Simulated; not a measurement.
Species: I III. Configuration: [Kr] 4d10 5s2 5p3. Calculated with a radial shooting solver on a logarithmic mesh with Libxc functionals: scalar-relativistic Kohn-Sham, PBE, spin-polarised, spherical densities, finite nucleus; open shells are filled with parallel spins first (spin-orbit coupling, left out, can overturn this in heavy ions); Fermi nuclear charge, rms radius 4.75 fm.

Local quantities along the radius. ELF = 1/(1 + alpha^2) is the electron localisation function; alpha = (tau - tau_W)/tau_unif compares the Pauli kinetic energy density with that of the uniform gas (summed over spins); 4 pi r^2 rho is in e/bohr; r v_xc is r times the local exchange-correlation potential of spin up (hartree bohr); -r V(r) is the screened charge that the Kohn-Sham potential of spin up presents (atomic units). tau is taken from the large components.

r (bohr)    ELF    alpha  4 pi r^2 rho    r v_xc  -r V(r)
0.002358  0.999  0.02574         8.223   -0.1532    52.39
0.002745  0.999  0.02700         10.44   -0.1682    52.28
0.003195  0.999  0.02866         13.18   -0.1852    52.16
0.00372   0.999  0.03086         16.49   -0.2044    52.01
0.00433   0.999  0.03373         20.46   -0.2258    51.84
0.005041  0.999  0.03751         25.11   -0.2494    51.65
0.005869  0.998  0.04254         30.44   -0.2751    51.42
0.006832  0.998  0.04932         36.38   -0.3027    51.16
0.007954  0.997  0.05863         42.77   -0.3319    50.86
0.00926   0.995  0.07170         49.34   -0.3622    50.51
0.01069   0.992  0.08934         55.37   -0.3913    50.13
0.01245   0.987   0.1166         61.06   -0.4214    49.69
0.01449   0.976   0.1582         65.52   -0.4500    49.17
0.01687   0.953   0.2232         68.22   -0.4757    48.60
0.01964   0.903   0.3269         68.87   -0.4974    47.94
0.02287   0.805   0.4916         67.51   -0.5145    47.21
0.02662   0.646   0.7405         64.73   -0.5271    46.38
0.03099   0.468    1.066         61.69   -0.5364    45.46
0.03608   0.349    1.367         59.96   -0.5456    44.43
0.042     0.320    1.459         61.05   -0.5667    43.30
0.04889   0.382    1.273         65.77   -0.6177    42.08
0.05692   0.515   0.9708         73.53   -0.6954    40.75
0.06627   0.655   0.7264         82.09   -0.7767    39.30
0.07714   0.738   0.5961         88.09   -0.8434    37.71
0.08981   0.748   0.5809         88.57   -0.8860    36.01
0.1046    0.673   0.6976         82.78   -0.9003    34.18
0.1217    0.508   0.9833         73.31   -0.8906    32.24
0.1417    0.354    1.352         65.28   -0.8750    30.20
0.165     0.332    1.420         63.25   -0.9032    28.11
0.192     0.460    1.083         67.69    -1.013    26.01
0.2236    0.644   0.7442         73.64    -1.132    23.89
0.2603    0.750   0.5778         73.81    -1.206    21.75
0.303     0.753   0.5734         64.22    -1.204    19.66
0.3527    0.613   0.7947         47.82    -1.125    17.62
0.4106    0.318    1.466         32.50    -1.001    15.64
0.478     0.190    2.065         24.81   -0.9036    13.72
0.5565    0.353    1.353         25.02    -1.056    12.05
0.6479    0.656   0.7245         27.82    -1.201    10.43
0.7542    0.766   0.5528         27.68    -1.277    8.887
0.878     0.736   0.5989         23.13    -1.254    7.498
1.022     0.600   0.8163         16.45    -1.159    6.313
1.19      0.400    1.224         10.61    -1.044    5.350
1.374     0.293    1.554         7.073   -0.9682    4.636
1.6       0.359    1.336         5.111   -0.9878    4.114
1.863     0.585   0.8425         3.983    -1.044    3.745
2.168     0.761   0.5599         2.976    -1.040    3.432
2.524     0.802   0.4969         1.938   -0.9471    3.138
2.939     0.737   0.5980         1.046   -0.7702    2.849
3.421     0.548   0.9087        0.4568   -0.6139    2.641
3.983     0.266    1.659        0.1589   -0.5432    2.551
4.636     0.071    3.622       0.04255   -0.4635    2.465
5.397     0.011    9.696      0.008354   -0.3216    2.322
6.283     0.001    32.85      0.001145   -0.1822    2.182
7.315     0.000    145.8     0.0001042  -0.08732    2.087

On this mesh the ELF has minima near r = 0.042, 0.16, 0.48, 1.4 bohr, which separate the shells, and maxima near 0.090 (0.75), 0.30 (0.75), 0.75 (0.77), 2.5 (0.80).

Self-consistent cycle (total energy in hartree, residual of the potential): 1: -7111.768255, 7e+00; 2: -7114.312414, 3e+00; 3: -7115.080981, 4e-01; 4: -7115.094368, 1e-01; 5: -7115.096014, 7e-03; 6: -7115.096461, 2e-03; 7: -7115.096452, 5e-04; 8: -7115.096449, 3e-05; 9: -7115.096449, 6e-06; 10: -7115.096449, 2e-06; 11: -7115.096449, 8e-06; 12: -7115.096449, 2e-07; 13: -7115.096449, 2e-08; 14: -7115.096449, 7e-10.

Cost: the calculation behind this took 0.26 s (wall time) on one thread (processor not recorded).
